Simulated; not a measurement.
The numbers below are computed, except where a source is named.
Ionisation of the thorium ion Th28+, [Kr] 4d10 4f14 5s2, to Th29+, [Kr] 4d10 4f14 5s1, under several functionals. Dirac Kohn-Sham, spin-unpolarised, spherical densities, finite nucleus; a radial shooting solver on a logarithmic mesh with Libxc functionals.

functional                                        E(Th28+) (hartree)  Exc (hartree)  IE (eV)  -e(HOMO) (eV)  <r> HOMO (bohr)  IE error (eV)
OLYP                                                     -26192.4739      -438.8816   951.87         934.31           0.6394          -18.1
HCTH/407                                                 -26196.8698      -443.4035   953.06         935.69           0.6379          -16.9
AM05                                                     -26171.3696      -417.4598   951.96         934.39           0.6394          -18.0
SOGGA                                                    -26177.0813      -423.2224   951.82         934.16           0.6399          -18.2
LDA (Slater exchange, VWN5 correlation)                  -26170.4130      -416.4850   953.18         935.50           0.6397          -16.8
LDA (Slater exchange, Perdew-Zunger correlation)         -26170.4054      -416.4783   953.15         935.47           0.6397          -16.8

NIST Atomic Spectra Database: 970 eV (theoretical). Closest: LDA (Slater exchange, VWN5 correlation). The Delta-SCF values span 1.36 eV, the total energies 26.46 hartree. The highest occupied level is 5s1/2. Spin polarisation and multiplet splitting are left out, so open shells lie too high by an amount that depends on their filling.

Beside tabulated values, note that spin-unpolarised runs miss the spin-polarisation part of the exchange energy of open shells.

Cost: 12 timed runs behind this took 0.15 to 0.17 s of wall time each (median 0.16 s), on one thread (processor not recorded).
